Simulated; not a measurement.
Exchange energies: the exact (Fock) value of the Kohn-Sham orbitals and density-functional approximations, in hartree. Species: La3+ [Xe]; Sb3+ [Kr] 4d10 5s2. Calculated with a radial shooting solver on a logarithmic mesh with Libxc functionals: non-relativistic Kohn-Sham, exchange-only PBE, spin-polarised, spherical densities, point nucleus. Every spin shell is full or empty, so the densities are truly spherical. Functionals are evaluated on that one density, not self-consistently.

exact: La3+ -193.684; Sb3+ -162.906
LDA: La3+ -184.72; Sb3+ -155.04
PBEsol: La3+ -189.47; Sb3+ -159.24
PW86: La3+ -193.19; Sb3+ -162.60
SOGGA: La3+ -189.44; Sb3+ -159.22
B86b: La3+ -193.64; Sb3+ -162.91
G96: La3+ -194.39; Sb3+ -163.48
TPSS: La3+ -193.03; Sb3+ -162.44
r2SCAN: La3+ -193.41; Sb3+ -162.74
MS2: La3+ -192.48; Sb3+ -161.95
Tao-Mo: La3+ -192.07; Sb3+ -161.59
MVS: La3+ -193.78; Sb3+ -163.02

Cost: of two timed runs behind this, the shorter took 0.19 s of wall time and the longer 0.21 s, on one thread (processor not recorded).
